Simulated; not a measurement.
Consider the cleavage of the Si–P bond: `C[Si](C)(F)P` + NH₃ → `C[Si](C)(N)F` + PH₃.

Gas-phase electronic energies from the program, PBE0-D4/def2-TZVP geometries. CCSD(T)/CBS adds triple-zeta CCSD(T) − MP2 to the extrapolated MP2 energy (def2 sets, frozen cores). This one scheme is used for every species. Functionals use def2-TZVPP. B3LYP here is the variant with VWN-RPA as its local correlation; programs differ in this. HSE06 is defined as in plane-wave codes. Each species was taken in one conformer, which may not be the lowest.

`C[Si](C)(F)P`:

Cartesian coordinates in Å:
```
C -0.295 1.621 -0.611
Si -0.163 -0.190 -0.211
C -0.571 -0.559 1.565
F -1.239 -0.966 -1.125
P 1.923 -0.907 -0.665
H -0.074 1.810 -1.664
H 0.407 2.201 -0.007
H -1.305 1.985 -0.406
H 0.122 -0.044 2.235
H -0.509 -1.630 1.770
H -1.586 -0.227 1.801
H 1.553 -2.278 -0.613
H 1.739 -0.814 -2.070
```

NH₃:

```xyz
4

N     0.128   -0.160    0.194
H    -0.319   -0.721   -0.521
H    -0.590    0.426    0.603
H     0.781    0.455   -0.275
```

`C[Si](C)(N)F`:

Cartesian coordinates in Å:
```
C -1.504 -0.516 -0.650
Si -0.015 -0.137 0.391
C 0.680 1.569 0.164
N 1.205 -1.282 0.052
F -0.516 -0.213 1.925
H -1.277 -0.406 -1.713
H -2.330 0.155 -0.403
H -1.849 -1.539 -0.481
H 0.969 1.740 -0.875
H 1.563 1.717 0.792
H -0.055 2.326 0.446
H 0.986 -2.260 -0.040
H 2.144 -1.153 0.392
```

PH₃:

Cartesian coordinates in Å:
```
P -0.327 -0.132 -0.461
H 0.602 -1.039 0.115
H -0.875 0.227 0.798
H 0.600 0.943 -0.452
```

| level | ΔE (kcal/mol) | difference from CCSD(T)/CBS |
| --- | --- | --- |
| LDA (SPW92) | -10.9 | 0.8 |
| BLYP-D4 | -11.2 | 0.5 |
| r2SCAN-D4 | -11.0 | 0.7 |
| B3LYP-D4 | -12.1 | -0.4 |
| r2SCANh-D4 | -11.3 | 0.4 |
| CAM-B3LYP-D4 | -13.8 | -2.1 |
| ωB97X-V | -12.1 | -0.4 |
| B2PLYP | -13.0 | -1.3 |
| PBE | -9.1 | 2.6 |
| r2SCAN0 | -11.9 | -0.2 |
| HSE06 | -10.3 | 1.4 |
| LC-ωPBE | -12.0 | -0.3 |
| HF/def2-SVP | -16.3 | -4.6 |
| CCSD(T)/def2-SVP | -13.1 | -1.4 |
| CCSD(T)/def2-TZVPP | -12.4 | -0.7 |
| HF/def2-QZVPP | -16.5 | -4.8 |
| CCSD(T)/CBS | -11.7 | 0 |

Largest T1 diagnostic among the species: 0.013.

Leaving LDA and LC-ωPBE aside and taking each functional with its dispersion term where it has one, the values, not all of them listed here, spread over 5.3 kcal/mol, from CAM-B3LYP-D4 to revPBE-D4. LDA lies −1.7 kcal/mol from PBE without D4. In def2-TZVPP, CCSD(T) changes the Hartree–Fock value by +4.0 kcal/mol (the triples alone add +0.8 kcal/mol) and MP2 changes it by +4.2 kcal/mol.

CCSD(T)/CBS has its own doubt, a few kJ/mol and more with outer-core shells, so smaller differences from it don't rank the levels.

Wall-clock times of runs on species here (4 to 13 atoms): revPBE-D4/def2-TZVPP single point (4 runs), 0.55 to 2.7 s each; PBE-D4/def2-TZVPP single point (4 runs), 0.7 to 3.3 s each; CCSD(T)/def2-SVP single point (4 runs), 0.2 to 8 s each; r2SCANh-D4/def2-TZVPP single point (4 runs), 1.2 to 8 s each; PBE0-D4/def2-TZVP relaxation (4 runs), 2.4 to 46 s each; PBE0-D4/def2-TZVP vibrational analysis (4 runs), 7.5 s to 3.7 min each. They ran on 2 to 4 threads of various AMD EPYC, Arm Neoverse and Intel Xeon processors (where recorded). Some hosts were shared, so the times are rough. The program was a development build.
